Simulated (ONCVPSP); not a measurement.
**PBEsol ONCV dataset for uranium (U), scalar-relativistic all-electron reference.**

ONCVPSP 4.0.1 was run on this input:

```
# ATOM AND REFERENCE CONFIGURATION
# atsym  z   nc   nv     iexc    psfile
  U 92.00   13    6  -116133      upf
#
#   n    l    f
    1    0    2.00
    2    0    2.00
    2    1    6.00
    3    0    2.00
    3    1    6.00
    3    2   10.00
    4    0    2.00
    4    1    6.00
    4    2   10.00
    4    3   14.00
    5    0    2.00
    5    1    6.00
    5    2   10.00
    5    3    3.00
    6    0    2.00
    6    1    6.00
    6    2    1.00
    7    0    1.00
    7    1    1.00
#
# PSEUDOPOTENTIAL AND OPTIMIZATION
# lmax
    3
#
#   l,   rc,      ep,       ncon, nbas, qcut
    0    2.30    0.00    4    8    5.50
    1    3.10    0.00    4    7    5.30
    2    3.90    0.00    5    9    3.70
    3    1.30    0.00    3    6    8.40
#
# LOCAL POTENTIAL
# lloc, lpopt,  rc(5),   dvloc0
    4    5    0.90    0.00
#
# VANDERBILT-KLEINMAN-BYLANDER PROJECTORs
# l, nproj, debl
    0    2    2.00
    1    2    3.60
    2    1    1.60
    3    2    3.40
#
# MODEL CORE CHARGE
# icmod, fcfact, rcfact
    0    0.00    0.00
#
# LOG DERIVATIVE ANALYSIS
# epsh1, epsh2, depsh
   -3.00    5.00    0.02
#
# OUTPUT GRID
# rlmax, drl
    6.00    0.01
#
# TEST CONFIGURATIONS
# ncnf
    4
# nvcnf
#   n    l    f
    6
    5    3    3.00
    6    0    2.00
    6    1    6.00
    6    2    1.00
    7    0    2.00
    7    1    0.00
#
    6
    5    3    3.00
    6    0    2.00
    6    1    6.00
    6    2    1.00
    7    0    1.00
    7    1    0.00
#
    6
    5    3    3.00
    6    0    2.00
    6    1    6.00
    6    2    1.00
    7    0    0.00
    7    1    0.00
#
    6
    5    3    2.00
    6    0    2.00
    6    1    6.00
    6    2    0.00
    7    0    0.00
    7    1    0.00
#
```

Command:

```bash
oncvpsp.x < U.dat > U.out
```

Output (shortened: citation, most of the input echo, consistency checks and plot data are left out):

```
ONCVPSP  (Optimized Norm-Conservinng Vanderbilt PSeudopotential)
scalar-relativistic version 4.0.1

#   n    l    f        energy (Ha)
    1    0    2.00    -4.2656722E+03
    2    0    2.00    -7.9762154E+02
    2    1    6.00    -6.6227057E+02
    3    0    2.00    -2.0141607E+02
    3    1    6.00    -1.6386656E+02
    3    2   10.00    -1.3139727E+02
    4    0    2.00    -5.1351727E+01
    4    1    6.00    -3.9092585E+01
    4    2   10.00    -2.6792450E+01
    4    3   14.00    -1.3751310E+01
    5    0    2.00    -1.1452853E+01
    5    1    6.00    -7.6630002E+00
    5    2   10.00    -3.6869360E+00
    5    3    3.00    -1.7428728E-01
    6    0    2.00    -1.8129967E+00
    6    1    6.00    -9.0621440E-01
    6    2    1.00    -1.2567407E-01
    7    0    1.00    -1.8806076E-01
    7    1    1.00    -6.6110278E-02

Reference configufation results
  iterations    27
  all-electron total energy (Ha)   -2.79721089D+04

Begin loop to  construct optimized pseudo wave functions
and semi-local pseudopoentials for all angular momenta

Calculating optimized projector #   1

 for l=   0

    Fraction of norm inside rc  0.947826
    Optimizing pswf for qcut=   5.49 a_B^-1,  ecut=  15.08 Ha
    Residual kinetic energy error=  2.14D-06 Ha

    Energy error per electron        Cutoff
         Ha          eV             Ha
         0.01000     0.27211        8.11
         0.00100     0.02721       10.61
         0.00010     0.00272       12.51
         0.00001     0.00027       14.02

Calculating optimized projector #   2

 for l=   0

    Fraction of norm inside rc  0.074104
    Optimizing pswf for qcut=   5.49 a_B^-1,  ecut=  15.08 Ha
    Residual kinetic energy error=  2.85D-06 Ha

    Energy error per electron        Cutoff
         Ha          eV             Ha
         0.01000     0.27211        6.73
         0.00100     0.02721       10.02
         0.00010     0.00272       12.31
         0.00001     0.00027       14.07

Calculating optimized projector #   1

 for l=   1

    Fraction of norm inside rc  0.966292
    Optimizing pswf for qcut=   5.30 a_B^-1,  ecut=  14.04 Ha
    Residual kinetic energy error=  1.95D-08 Ha

    Energy error per electron        Cutoff
         Ha          eV             Ha
         0.01000     0.27211        3.69
         0.00100     0.02721        4.83
         0.00010     0.00272        5.78
         0.00001     0.00027        8.46

Calculating optimized projector #   2

 for l=   1

    Fraction of norm inside rc  0.060388
    Optimizing pswf for qcut=   5.30 a_B^-1,  ecut=  14.04 Ha
    Residual kinetic energy error=  8.22D-09 Ha

    Energy error per electron        Cutoff
         Ha          eV             Ha
         0.01000     0.27211        2.50
         0.00100     0.02721        3.79
         0.00010     0.00272        5.53
         0.00001     0.00027        9.34

Calculating optimized projector #   1

 for l=   2

    Fraction of norm inside rc  0.767659
    Optimizing pswf for qcut=   3.71 a_B^-1,  ecut=   6.86 Ha
    Residual kinetic energy error=  1.81D-06 Ha

    Energy error per electron        Cutoff
         Ha          eV             Ha
         0.01000     0.27211        3.31
         0.00100     0.02721        4.57
         0.00010     0.00272        5.44
         0.00001     0.00027        6.52

   Wellstate for l =  3  n =  7
     eigenvalue =   3.2257
     asymptotic potential =   3.7257
     half-point radius =  3.0542

Calculating optimized projector #   1

 for l=   3

    Fraction of norm inside rc  0.485481
    Optimizing pswf for qcut=   8.41 a_B^-1,  ecut=  35.36 Ha
    Residual kinetic energy error=  7.03D-03 Ha

    Energy error per electron        Cutoff
         Ha          eV             Ha
         0.01000     0.27211       34.20
         0.00100     0.02721       84.79
         0.00010     0.00272      135.32

Calculating optimized projector #   2

 for l=   3

    Fraction of norm inside rc  0.077658
    Optimizing pswf for qcut=   8.41 a_B^-1,  ecut=  35.36 Ha
    Residual kinetic energy error=  1.17D-02 Ha

    Energy error per electron        Cutoff
         Ha          eV             Ha
         0.01000     0.27211       35.95
         0.00100     0.02721       60.35
         0.00010     0.00272      104.18
         0.00001     0.00027      120.00

Construct Vanderbilt / Kleinmman-Bylander projectors

B matrix Hermiticity error, ll=   0
   1   2    1.6342E-04

  Orthonormal projector coefficients  1.7190E+01  1.4470E+00

B matrix Hermiticity error, ll=   1
   1   2    4.3509E-05

  Orthonormal projector coefficients  1.1835E+01  5.0084E-01

B matrix Hermiticity error, ll=   3
   1   2   -5.8437E-04

  Orthonormal projector coefficients  1.3698E+01 -9.7383E+00

Pseudoatom total energy  -51.598515

Diagnostic tests using Vanderbilt-Kleinman-Bylander pseudopotentials
  1 or more projectors used as specified by nproj input data

   l    rcore       rmatch      e in        delta e   norm test  slope test

   0   2.3036071   2.3735496  -1.8129967   0.0000006   1.0001390   1.0001335
   0   2.3036071   2.3735496  -0.1880608   0.0000018   1.0000313   1.0000264

   1   3.1067582   3.2010861  -0.9062144   0.0000002   1.0000961   1.0000935
   1   3.1067582   3.2010861  -0.0661103   0.0000005   1.0000145   1.0000121

   2   3.9230939   4.0422075  -0.1256741  -0.0000001   0.9999996   1.0000019

   3   1.3049692   1.3445908  -0.1742873  -0.0001740   1.0000578   0.9992941
   3   1.3049692   1.3445908   3.2257127   0.0000681   1.0005757   1.0005757

 Testing for bound ghosts
   n   l    E NL Schr. Eq   E Basis Diag.   E Cutoff

       0                      -20.404289     49.88  WARNING - GHOST(-)
   1   0       -1.812996       -1.812990     49.88
   2   0       -0.188059       -0.168965     49.88

       1                       -9.402639     23.32  WARNING - GHOST(-)
   2   1       -0.906214       -0.906194     23.32
   3   1       -0.066110       -0.051768     23.32

       2                       -4.542528     22.41  WARNING - GHOST(-)
   3   2       -0.125674       -0.125595     22.41

   4   3       -0.174461       -0.160674    126.35

 Testing for highly-localized positive-energy ghosts
       l    <radius>/rc     E Basis Diag.   E Cutoff

       0        0.523230        2.801733     49.88  WARNING - GHOST(+)

       3        0.835871       35.167438    126.35  WARNING - GHOST(+)

Test configuration 0

   n   l     f        eae           eps        diff
   1   0  2.0000-4265.67217748
   2   0  2.0000 -797.62153504
   2   1  6.0000 -662.27057253
   3   0  2.0000 -201.41607281
   3   1  6.0000 -163.86656149
   3   2 10.0000 -131.39727127
   4   0  2.0000  -51.35172657
   4   1  6.0000  -39.09258505
   4   2 10.0000  -26.79245049
   4   3 14.0000  -13.75131012
   5   0  2.0000  -11.45285276
   5   1  6.0000   -7.66300023
   5   2 10.0000   -3.68693595
   5   3  3.0000   -0.17428728   -0.17446129   -1.74D-04
   6   0  2.0000   -1.81299673   -1.81299613    6.01D-07
   6   1  6.0000   -0.90621440   -0.90621417    2.31D-07
   6   2  1.0000   -0.12567407   -0.12567417   -1.06D-07
   7   0  1.0000   -0.18806076   -0.18805894    1.82D-06
   7   1  1.0000   -0.06611028   -0.06610976    5.16D-07

    Total energies and differences
      AE_ref= -2.79721089D+04  AE_tst= -2.79721089D+04  dif=  0.00D+00
      PS_ref= -5.15985147D+01  PS_tst= -5.15985147D+01  dif=  3.69D-13
      PSP excitation error= -3.69D-13

Test configuration 1

   n   l     f        eae           eps        diff
   1   0  2.0000-4265.62058455
   2   0  2.0000 -797.57042949
   2   1  6.0000 -662.21947878
   3   0  2.0000 -201.36514477
   3   1  6.0000 -163.81563523
   3   2 10.0000 -131.34634962
   4   0  2.0000  -51.30068439
   4   1  6.0000  -39.04153869
   4   2 10.0000  -26.74141225
   4   3 14.0000  -13.70029885
   5   0  2.0000  -11.40180278
   5   1  6.0000   -7.61192211
   5   2 10.0000   -3.63578597
   5   3  3.0000   -0.12358860   -0.12369578   -1.07D-04
   6   0  2.0000   -1.76086273   -1.76089413   -3.14D-05
   6   1  6.0000   -0.85468467   -0.85487953   -1.95D-04
   6   2  1.0000   -0.08628053   -0.08630186   -2.13D-05
   7   0  2.0000   -0.15679805   -0.15678328    1.48D-05

    Total energies and differences
      AE_ref= -2.79721089D+04  AE_tst= -2.79722276D+04  dif= -1.19D-01
      PS_ref= -5.15985147D+01  PS_tst= -5.17172337D+01  dif= -1.19D-01
      PSP excitation error=  4.63D-05

Test configuration 2

   n   l     f        eae           eps        diff
   1   0  2.0000-4265.84484760
   2   0  2.0000 -797.79372118
   2   1  6.0000 -662.44279156
   3   0  2.0000 -201.58805245
   3   1  6.0000 -164.03854438
   3   2 10.0000 -131.56924097
   4   0  2.0000  -51.52368708
   4   1  6.0000  -39.26454471
   4   2 10.0000  -26.96440033
   4   3 14.0000  -13.92324456
   5   0  2.0000  -11.62472099
   5   1  6.0000   -7.83488017
   5   2 10.0000   -3.85881061
   5   3  3.0000   -0.34602855   -0.34644684   -4.18D-04
   6   0  2.0000   -1.98484452   -1.98505071   -2.06D-04
   6   1  6.0000   -1.07845696   -1.07855081   -9.39D-05
   6   2  1.0000   -0.29054980   -0.29050736    4.24D-05
   7   0  1.0000   -0.34268850   -0.34268352    4.98D-06

    Total energies and differences
      AE_ref= -2.79721089D+04  AE_tst= -2.79719797D+04  dif=  1.29D-01
      PS_ref= -5.15985147D+01  PS_tst= -5.14692005D+01  dif=  1.29D-01
      PSP excitation error= -8.33D-05

Test configuration 3

   n   l     f        eae           eps        diff
   1   0  2.0000-4266.10411600
   2   0  2.0000 -798.05164895
   2   1  6.0000 -662.70074455
   3   0  2.0000 -201.84534402
   3   1  6.0000 -164.29583469
   3   2 10.0000 -131.82652323
   4   0  2.0000  -51.78105241
   4   1  6.0000  -39.52190531
   4   2 10.0000  -27.22173119
   4   3 14.0000  -14.18050880
   5   0  2.0000  -11.88179683
   5   1  6.0000   -8.09196070
   5   2 10.0000   -4.11590916
   5   3  3.0000   -0.60116752   -0.60194973   -7.82D-04
   6   0  2.0000   -2.24256016   -2.24296126   -4.01D-04
   6   1  6.0000   -1.33422409   -1.33419089    3.32D-05
   6   2  1.0000   -0.52032142   -0.52016538    1.56D-04

    Total energies and differences
      AE_ref= -2.79721089D+04  AE_tst= -2.79715374D+04  dif=  5.71D-01
      PS_ref= -5.15985147D+01  PS_tst= -5.10267630D+01  dif=  5.72D-01
      PSP excitation error= -3.10D-04

Test configuration 4

psatom: WARNING lschvkbb convergence error n,l,iter=   3   1   3
ea(ii),et,emin,emax -6.610976E-02 -7.272074E-02 -7.272074E-02 -7.272074E-02
run_config: WARNING for fully non-local PS atom, stg. 1
 WARNING no output for configuration 5
```

Note: ghosts flagged at negative energy: s at -555.2 eV, p at -255.9 eV, d at -123.6 eV; GHOST(+) flagged for s at 76.2 eV. A true bound ghost makes a file unfit for plane-wave use.

The run took about 5.7 s on one core of a shared server CPU.
